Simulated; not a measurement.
`C[CH2][GaH][CH3]` + `CCC(=O)O` → `CCOC(=O)CC` + `[CH3][GaH2]`  (substitution at a C–Ga bond)

Isolated molecules relaxed with PBE0-D4/def2-TZVP; ΔE leaves out vibrations. CBS: MP2 limit from def2 TZ/QZ plus the TZ coupled-cluster correction, frozen cores. Functionals use def2-TZVPP. B3LYP here is the variant with VWN-RPA as its local correlation; programs differ in this. For Ga outer-core shells are correlated without core-valence functions, which leaves a few kJ/mol of doubt a bond. Scalar relativity is left out up to krypton. One conformer a species, not always the lowest.

Q: Is it downhill or uphill in electronic energy at CCSD(T)/CBS, and by how much? (An estimate is asked.)

A: the program gave: Uphill: ΔE = +13.5 kcal/mol.

Q: What do these levels give: B3LYP-D4, ωB97X-V, PBE0, HF/def2-TZVPP, CCSD/def2-TZVPP, CCSD(T)/def2-TZVPP? (Best estimate.)

A: The calculation gave: B3LYP-D4 11.3, ωB97X-V 10.7, PBE0 12.6, HF/def2-TZVPP 8.7, CCSD/def2-TZVPP 12.3, CCSD(T)/def2-TZVPP 12.4 kcal/mol.

Largest T1 diagnostic among the species: 0.014.

In def2-TZVPP, CCSD(T) changes the Hartree–Fock value by +3.6 kcal/mol (the triples alone add +0.0 kcal/mol) and MP2 changes it by +5.5 kcal/mol.

Wall-clock times of runs on species here: PBE0-D4/def2-TZVP vibrational analysis (3 runs), 51 s to 2.6 min each. They ran on 2 to 4 threads of Arm Neoverse V1 (where recorded). Some shared hosts; development build.
